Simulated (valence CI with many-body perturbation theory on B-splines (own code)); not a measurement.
## Ac¹⁷⁺: calculated level list

Method: relativistic CI+MBPT: four valence electrons over a frozen Dirac-Fock core [Xe] 4f14, radial functions for each j: 7 s, 7 p, 8 d, 6 f, 4 g, 1 h, with the one-electron correlation potential Σ1, the two-electron term Σ2, the three-electron term Σ3, Breit, model QED; selected CI, second order for the rest, scaled by the run's own slope (own B-spline code, finite nucleus).

No measured spectrum was set against this ion. As an estimate, terms of the open shell hold to 2 to 4 % of their energy, and close levels can change places. Excitations out of the core, of the other parity, are not computed and may begin above about 68.6 eV (a cautious bound); beyond it only levels of the ground parity were kept, without lifetimes.

Levels 46 to 72 of 72, with energies above the lowest level, (5d3/2^4) J=0. "Leading %" is the weight of the configuration and term that name the level; weights of strongly mixed levels are sums over their largest components and can fall short. In the jj column 3d3/2^4 stands for four electrons in 3d with j = 3/2.

```tsv
No.	Configuration	Term	J	E (cm⁻¹)	Leading %	Leading jj	Second component
46	5d3 6s	3P	0	820220	99	5d3/2^2 5d5/2 6s (99 %)	
47	5d3 6s	5P	3	840240	58	5d3/2^2 5d5/2 6s (79 %)	28 % 5d3 6s 3D
48	5d3 6s	3P	2	850880	35	5d3/2^2 5d5/2 6s (90 %)	25 % 5d3 6s 3F
49	5d3 6s	5F	4	859100	49	5d3/2 5d5/2^2 6s (90 %)	23 % 5d3 6s 3G
50	5d3 6s	5F	5	864180	52	5d3/2 5d5/2^2 6s (91 %)	35 % 5d3 6s 3H
51	5d3 6s	3F	3	864890	44	5d3/2 5d5/2^2 6s (96 %)	34 % 5d3 6s 3G
52	5d3 6s	3F	4	873700	50	5d3/2 5d5/2^2 6s (98 %)	38 % 5d3 6s 3H
53	5d3 6s	5P	2	873800	33	5d3/2 5d5/2^2 6s (97 %)	33 % 5d3 6s 3D
54	5d3 6s	3P	1	874660	38	5d3/2 5d5/2^2 6s (97 %)	29 % 5d3 6s 5P
55	5d3 6s	3H	6	880810	99	5d3/2 5d5/2^2 6s (99 %)	
56	5d3 6s	3D	3	881440	44	5d3/2 5d5/2^2 6s (82 %)	25 % 5d3 6s 3F
57	5d3 6s	3P	1	881440	54	5d3/2 5d5/2^2 6s (97 %)	22 % 5d3 6s 3D
58	5d3 6s	3P	0	884240	99	5d3/2 5d5/2^2 6s (99 %)	
59	5d3 6s	1H	5	887760	63	5d3/2 5d5/2^2 6s (98 %)	34 % 5d3 6s 3H
60	5d3 6s	3P	2	888630	29	5d3/2 5d5/2^2 6s (90 %)	23 % 5d3 6s 1D
61	5d3 6s	3D	3	891880	46	5d3/2 5d5/2^2 6s (95 %)	41 % 5d3 6s 3F
62	5d3 6s	3F	4	895220	81	5d3/2 5d5/2^2 6s (97 %)	9 % 5d3 6s 3G
63	5d3 6s	3F	2	897220	37	5d3/2 5d5/2^2 6s (96 %)	33 % 5d3 6s 1D
64	5d3 6s	1F	3	901190	67	5d3/2 5d5/2^2 6s (94 %)	15 % 5d3 6s 3F
65	5d3 6s	3D	2	923360	38	5d3/2 5d5/2^2 6s (77 %)	31 % 5d3 6s 3P
66	5d3 6s	3D	1	923480	67	5d3/2 5d5/2^2 6s (87 %)	19 % 5d3 6s 1P
67	5d3 6s	3G	5	929460	54	5d5/2^3 6s (94 %)	26 % 5d3 6s 5F
68	5d3 6s	3F	4	938190	33	5d5/2^3 6s (97 %)	32 % 5d3 6s 1G
69	5d3 6s	3D	2	955240	38	5d5/2^3 6s (78 %)	27 % 5d3 6s 1D
70	5d3 6s	3D	1	956690	51	5d5/2^3 6s (87 %)	24 % 5d3 6s 1P
71	5d3 6s	3D	3	969050	63	5d5/2^3 6s (91 %)	12 % 5d3 6s 1F
72	5d3 6s	1D	2	974960	46	5d5/2^3 6s (91 %)	19 % 5d3 6s 3D
```

Cost: the calculation behind this took 5.2 min on one thread of Intel Xeon at 2.3 GHz. The host was shared, so the time is rough.
